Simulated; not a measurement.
Atomisation energy: 6 cases among silicon compounds with O, N or halogens, in kcal/mol. Each molecule is optimised on its own at B3LYP-D3(BJ)/def2-TZVP, one conformer each, not searched for the lowest. Cores are frozen in the correlated levels unless marked. UHF or UKS for open shells. Spin-orbit coupling is left out. No relativistic terms. Atomisation energies are electronic, to ground-state atoms; the column to compare with has the core term from cc-pwCVTZ added, other frozen-core levels have none. The column to compare with is coupled cluster with the program, a level with limits of its own, on species with small T1 and stable references: CCSD(T)/CBS(cc-pV(T+d)Z,cc-pV(Q+d)Z). CBS marks a two-point X^-3 extrapolation of the correlation energy; Hartree-Fock from the larger set.

The cases are all of a share (6 cases) of this class's members that had been run, up to Cl and in the lowest spin state found, with this coupled-cluster level, T1 under 0.025 (0.045 for open shells), stable and nearly pure references and no caution of the program. Left out: atoms, ions and triplets as subjects, saddle points, species that the lists mark as multireference, runs with a caution of the program, species with a measured enthalpy of formation or without the core term. The levels beside PBE were drawn at random too.

```json
[
 {"species (SMILES)": "O[Si](F)(F)F [trifluoro(hydroxy)silane]", "coupled cluster": "660.3", "difference of PBE/def2-TZVPD": "-7.2", "difference of SVWN5/def2-TZVPD": "89.5", "difference of PBE-D3(BJ)/def2-TZVPD (unnamed code + dftd3)": "-5.3", "difference of PBE0/def2-TZVPD": "-25.3", "difference of CAM-B3LYP/def2-TZVPD": "-10.9", "difference of B2PLYP-D3(BJ)/def2-TZVPD (unnamed code + dftd3)": "-15.3", "difference of RI-MP2/CBS(cc-pV(T+d)Z,cc-pV(Q+d)Z)": "30.4"},
 {"species (SMILES)": "C=CC[Si](O)(O)O [trihydroxy(prop-2-enyl)silane]", "coupled cluster": "1509.7", "difference of PBE/def2-TZVPD": "6.5", "difference of SVWN5/def2-TZVPD": "207.5", "difference of PBE-D3(BJ)/def2-TZVPD (unnamed code + dftd3)": "14.7", "difference of PBE0/def2-TZVPD": "-22.3", "difference of CAM-B3LYP/def2-TZVPD": "-14.1", "difference of B2PLYP-D3(BJ)/def2-TZVPD (unnamed code + dftd3)": "-24.6", "difference of RI-MP2/CBS(cc-pV(T+d)Z,cc-pV(Q+d)Z)": "30.6"},
 {"species (SMILES)": "FC(F)(F)[Si](F)(F)F [trifluoro(trifluoromethyl)silane]", "coupled cluster": "847.0", "difference of PBE/def2-TZVPD": "16.4", "difference of SVWN5/def2-TZVPD": "160.5", "difference of PBE-D3(BJ)/def2-TZVPD (unnamed code + dftd3)": "19.8", "difference of PBE0/def2-TZVPD": "-17.7", "difference of CAM-B3LYP/def2-TZVPD": "-7.6", "difference of B2PLYP-D3(BJ)/def2-TZVPD (unnamed code + dftd3)": "-15.0", "difference of RI-MP2/CBS(cc-pV(T+d)Z,cc-pV(Q+d)Z)": "46.4"},
 {"species (SMILES)": "N[SiH2]O[SiH2]N", "coupled cluster": "1101.7", "difference of PBE/def2-TZVPD": "-11.3", "difference of SVWN5/def2-TZVPD": "131.0", "difference of PBE-D3(BJ)/def2-TZVPD (unnamed code + dftd3)": "-5.1", "difference of PBE0/def2-TZVPD": "-26.8", "difference of CAM-B3LYP/def2-TZVPD": "-3.4", "difference of B2PLYP-D3(BJ)/def2-TZVPD (unnamed code + dftd3)": "-16.5", "difference of RI-MP2/CBS(cc-pV(T+d)Z,cc-pV(Q+d)Z)": "9.7"},
 {"species (SMILES)": "[SiH3]O[Si](Cl)(Cl)O[SiH3]", "coupled cluster": "1122.7", "difference of PBE/def2-TZVPD": "-28.8", "difference of SVWN5/def2-TZVPD": "120.0", "difference of PBE-D3(BJ)/def2-TZVPD (unnamed code + dftd3)": "-19.3", "difference of PBE0/def2-TZVPD": "-36.8", "difference of CAM-B3LYP/def2-TZVPD": "-19.6", "difference of B2PLYP-D3(BJ)/def2-TZVPD (unnamed code + dftd3)": "-21.6", "difference of RI-MP2/CBS(cc-pV(T+d)Z,cc-pV(Q+d)Z)": "21.8"},
 {"species (SMILES)": "CCCO[SiH2]N", "coupled cluster": "1539.7", "difference of PBE/def2-TZVPD": "5.1", "difference of SVWN5/def2-TZVPD": "198.4", "difference of PBE-D3(BJ)/def2-TZVPD (unnamed code + dftd3)": "12.9", "difference of PBE0/def2-TZVPD": "-14.7", "difference of CAM-B3LYP/def2-TZVPD": "-3.4", "difference of B2PLYP-D3(BJ)/def2-TZVPD (unnamed code + dftd3)": "-20.3", "difference of RI-MP2/CBS(cc-pV(T+d)Z,cc-pV(Q+d)Z)": "11.7"}
]
```

```
level                                         mean signed difference  median signed difference  mean absolute difference
--------------------------------------------  ----------------------  ------------------------  ------------------------
PBE/def2-TZVPD                                        -3.22                     -1.05                     12.55
SVWN5/def2-TZVPD                                     151.15                    145.75                    151.15
PBE-D3(BJ)/def2-TZVPD (unnamed code + dftd3)                          2.95                      3.90                     12.85
PBE0/def2-TZVPD                                      -23.93                    -23.80                     23.93
CAM-B3LYP/def2-TZVPD                                  -9.83                     -9.25                      9.83
B2PLYP-D3(BJ)/def2-TZVPD (unnamed code + dftd3)                     -18.88                    -18.40                     18.88
RI-MP2/CBS(cc-pV(T+d)Z,cc-pV(Q+d)Z)                   25.10                     26.10                     25.10
```

PBE lies above in 3 of 6 cases and within 1 kcal/mol in 0; its mean signed difference is -3.22, the median -1.05, the mean absolute difference 12.55, and the range -28.8 to 16.4 kcal/mol.
